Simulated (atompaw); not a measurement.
P PAW (atompaw): all-electron and pseudo phase curves

```json
{"Element": "P", "Generator": "atompaw 4.2.0.5", "Type": "PAW", "Functional": "PBE", "Relativity": "scalar-relativistic", "Frozen core": "[Ne]", "Valence charge": "5", "Reference configuration": "3s2 3p3", "Partial waves": "3s (bound): rc 2.05 bohr; 3s channel at -0.5 Ry: rc 2.05 bohr; 3p (bound): rc 2.05 bohr; 3p channel at 2.75 Ry: rc 2.05 bohr", "Local potential": "troulliermartins scheme with l = 2 at 0 Ry, radius 1.85 bohr", "Core correction": "smooth core density matched at 1.30 bohr", "Augmentation charge": "sinc compensation charge, radius 1.90 bohr; PAW radius 2.05 bohr; waves and projectors: custom rrkj gramschmidtortho"}
```

The phase is arctan(r·u′/u) with u = r·R(r), unwrapped; energies in Ry, scanned from -3 to 5 Ry. A pole is an energy at which the radial function vanishes at the test radius. The pseudo phase is shifted by a multiple of π to meet the all-electron one at the reference energy, and phase errors are pseudo minus all-electron; the curves can meet again beyond the range given. Levels narrower than the energy grid can be missing from the lists of poles.

Question: For each channel, where are the poles, and over which energies does the pseudopotential scatter like the atom?

Answer:

| channel | radius (bohr) | reference energy (Ry) | poles, all-electron | poles, pseudo | unbroken range about the reference energy with phases within 0.05 rad | phase error 1 Ry above the reference energy (rad) |
| --- | --- | --- | --- | --- | --- | --- |
| s | 2.06 | -1.03 | 0.90 | 0.90 | below 3.4 | -0.000 |
| p | 2.06 | -0.40 | 1.96 | 1.96 | the whole range | -0.000 |

Phases in the s channel:

```csv
E (Ry),all-electron,pseudo
-3.00,1.129,1.128
-2.52,1.015,1.014
-2.04,0.785,0.785
-1.56,0.223,0.223
-1.08,-0.688,-0.688
-0.60,-1.177,-1.177
-0.12,-1.383,-1.383
0.36,-1.493,-1.493
0.84,-1.563,-1.563
1.32,-1.615,-1.617
1.80,-1.659,-1.662
2.28,-1.700,-1.706
2.76,-1.743,-1.756
3.24,-1.790,-1.824
3.72,-1.849,-1.947
4.20,-1.929,-2.381
4.68,-2.052,-4.258
```

Time and hardware: the atompaw run behind this needed 1.4 s of wall time on one thread (processor not recorded).
